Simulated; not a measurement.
`C=C[SiH2]Br` + `C=N` → `C=N[SiH2]Br` + ethylene at 500 K and 1 bar (ligand exchange at the Si–C bond).

Computed with an electronic-structure code on PBE0-D4/def2-TZVP structures; ΔE is electronic, products minus reactants. CBS: MP2 limit from def2 TZ/QZ plus the TZ coupled-cluster correction, frozen cores. This one scheme is used for every species. For Br outer-core shells are correlated without core-valence functions, which leaves a few kJ/mol of doubt a bond. Scalar relativity is left out up to krypton. One conformer a species, not always the lowest.

| species | CCSD(T)/CBS energy (Eh) | H − E (kJ/mol) | S (J/(mol·K)) |
| --- | --- | --- | --- |
| `C=C[SiH2]Br` | -2941.53535 | 198.9 | 385.8 |
| `C=N` | -94.52360 | 124.2 | 249.5 |
| `C=N[SiH2]Br` | -2957.59030 | 166.0 | 378.4 |
| `C=C` | -78.48111 | 155.1 | 245.3 |

H − E and S are ideal-gas, rigid-rotor, harmonic terms from PBE0-D4/def2-TZVP, for one conformer and one mirror image of each species. 1 Eh = 2625.50 kJ/mol, R = 8.31446 J/(mol·K).

Task: By hand: ΔE, ΔH, ΔS and ΔG.

Result: ΔE = (-2957.59030) + (-78.48111) − (-2941.53535) − (-94.52360) = -0.01246 Eh = -32.7 kJ/mol. Δ(H − E) = 166.0 + 155.1 − 198.9 − 124.2 = -2.0, so ΔH = -34.7 kJ/mol. ΔS = 378.4 + 245.3 − 385.8 − 249.5 = -11.6 J/(mol·K). ΔG = -34.7 − 500 × (-11.6)/1000 = -28.9 kJ/mol.

Task: By hand: the equilibrium constant, and the temperature at which ΔG would vanish if ΔH and ΔS stayed fixed.

Result: log₁₀ K = −ΔG/(RT ln 10) = 3.0. ΔG = 0 at ΔH/ΔS = 2991 K, far beyond where these terms or the molecules hold.

The number of gas molecules stays the same, so ΔS is small and ΔH decides. A doubt of 5 kJ/mol in ΔE shifts log₁₀ K by 0.5 here. Other conformers and mirror images would add mixing entropy, several J/(mol·K) or more a flexible species. These are equilibria of isolated gas molecules and say nothing of rates. Largest T1 diagnostic: 0.012 (customary marks: 0.02 for closed shells, 0.045 for open ones).

Wall times of runs on species here (5 to 9 atoms): PBE0-D4/def2-TZVP relaxation (4 runs), 2.9 to 18 s each; PBE0-D4/def2-TZVP vibrational analysis (4 runs), 11 to 88 s each. They ran on 2 to 4 threads of various AMD EPYC, Arm Neoverse and Intel Xeon processors (where recorded). Some hosts were shared, so the times are rough. The program was a development build.
